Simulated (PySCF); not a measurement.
**A survey of 19F NMR shifts**

Non-relativistic Hamiltonian, single conformer, averaged over atoms made equivalent by symmetry, fast rotation or ring inversion, no solvent model. NMR shieldings at PBE0/pcSseg-1/GIAO; structure optimised with GFN2-xTB; PySCF 2.14.0 with density-fitted response routines.

Shieldings were converted by a linear fit to measured shifts: 19F: δ = 146.13 − 0.903σ +14.6 on sp3 carbon (rms 6.0 ppm, 223 shifts, 7.0 ppm with the 5 outliers that the fit left out vs CFCl3, solution or neat liquid). Occasional misses reach two or three times the rms, and more in compound classes unlike the fitted ones.

(1) Give the 19F shifts of `Fc1ccccc1Cl`, `CN(/C=C\F)C1CCC1`, `C=C(F)[C@@H]1C[C@@H]1N(C)C`.

(2) Order these by 19F shift, lowest first.
A. C=C[C@](F)(CC)C(C)=O
B. F/C(=C/[SiH3])[Si@H](Cl)CCCl
C. FC(F)(F)CN[SiH2][SiH3]
D. Fc1cccc(Cl)c1
E. C#CC[C@@](C)(CF)OC
F. CC1(C)C[C@]1(C)C(=O)F

Answers

(1) 
```tsv
compound	environment	δ (ppm)
Fc1ccccc1Cl	aryl fluorine	-113.2
CN(/C=C\F)C1CCC1	vinylic fluorine	-183.5
C=C(F)[C@@H]1C[C@@H]1N(C)C	vinylic fluorine	-81.3
```

(2) E (-218.6 ppm, fluorine on an sp3 carbon), A (-182.1 ppm, fluorine on an sp3 carbon), D (-109.9 ppm, aryl fluorine), C (-75.0 ppm, fluorine of a CF3 group), B (-54.6 ppm, vinylic fluorine), F (41.3 ppm, fluorine bonded to C).

Run times: 9 timed runs behind this (PBE0/pcSseg-1 NMR shielding; inputs of 12 to 21 atoms) took 21 s to 3.1 min of wall time each (median 76 s), on one thread of various AMD EPYC, Arm Neoverse and Intel Xeon processors (where recorded). Some hosts were shared with other jobs.
